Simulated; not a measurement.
All-electron atom: the niobium ion Nb+ in [Ar] 3d10 4s1 4p6 4d5 (not the ground configuration). Method: Dirac Kohn-Sham, exchange-only B88, spin-unpolarised, spherical densities, finite nucleus; open shells fill j = l - 1/2 first; Fermi nuclear charge, rms radius 4.324 fm; computed with a radial shooting solver on a logarithmic mesh with Libxc functionals.

Unscreened Slater integrals over Kohn-Sham orbitals (cm^-1). Large and small components are both included.

integral,value
"F0(4d5/2,4d5/2)",100580
"F2(4d5/2,4d5/2)",48833
"F4(4d5/2,4d5/2)",31359
"F0(4d5/2,4d3/2)",101140
"F2(4d5/2,4d3/2)",49120
"G2(4d5/2,4d3/2)",49107
"G4(4d5/2,4d3/2)",31542
"F0(4d5/2,4p3/2)",119340
"F2(4d5/2,4p3/2)",55356
"G1(4d5/2,4p3/2)",67335
"G3(4d5/2,4p3/2)",40639
"F0(4d5/2,4p1/2)",120190
"G3(4d5/2,4p1/2)",40005
"F0(4d3/2,4d3/2)",101700
"F2(4d3/2,4d3/2)",49417
"F0(4d3/2,4p3/2)",120240
"F2(4d3/2,4p3/2)",56059
"G1(4d3/2,4p3/2)",68452
"G3(4d3/2,4p3/2)",41324
"F0(4d3/2,4p1/2)",121120
"G1(4d3/2,4p1/2)",67458
"F0(4p3/2,4p3/2)",152310
"F2(4p3/2,4p3/2)",79834
"F0(4p3/2,4p1/2)",154120
"G2(4p3/2,4p1/2)",80652
"F0(4p1/2,4p1/2)",156010

The run behind this took 0.16 s of wall time on one thread (processor not recorded).
